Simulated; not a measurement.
The same atomization along the group B, Al, Ga, In.

Isolated molecules relaxed with PBE0-D4/def2-TZVP; ΔE leaves out vibrations. CCSD(T)/CBS adds triple-zeta CCSD(T) − MP2 to the extrapolated MP2 energy (def2 sets, frozen cores). This one scheme is used for every species, atoms too. No spin–orbit coupling; open shells (•) take unrestricted orbitals. Spin–orbit coupling would lower the free atoms: a little for Al, B, C, O; clearly for Ga; strongly for In. Elements past krypton have def2 core potentials. For Ga, In outer-core shells are correlated without core-valence functions, so the limit isn't a true one: a few kJ/mol of doubt a bond, and 10 to 20 or more in all where bonds break to atoms. Scalar relativity is left out up to krypton. Each species was taken in one conformer, which may not be the lowest.

(1) Order these by ΔE at CCSD(T)/CBS, lowest first. (Best estimate.)
A. `[CH3][Al]([CH3])[OH]` → Al• + 2 C• + 7 H• + O•
B. `[CH3][Ga]([CH3])[OH]` → Ga• + 2 C• + 7 H• + O•
C. `[CH3][In]([CH3])[OH]` → In• + 2 C• + 7 H• + O•
D. `CB(C)O` → B• + 2 C• + 7 H• + O•

Largest T1 diagnostic: 0.018, for Al•.

Results:

(1) C (+909.6 kcal/mol), B (+944.5 kcal/mol), A (+978.6 kcal/mol), D (+1047.3 kcal/mol).

For atomizations the MP2-based limit and the directly extrapolated one differ by several kJ/mol either way, and by 10 to 25 for some Ge, Se and Sn compounds, so smaller differences from it don't rank the levels.

Wall times of runs on species here (11 atoms): PBE0-D4/def2-TZVP relaxation (4 runs), 38 s to 1.9 min each; PBE0-D4/def2-TZVP vibrational analysis (4 runs), 97 s to 4.7 min each. They ran on 2 to 4 threads (processor not recorded). The program was a development build.
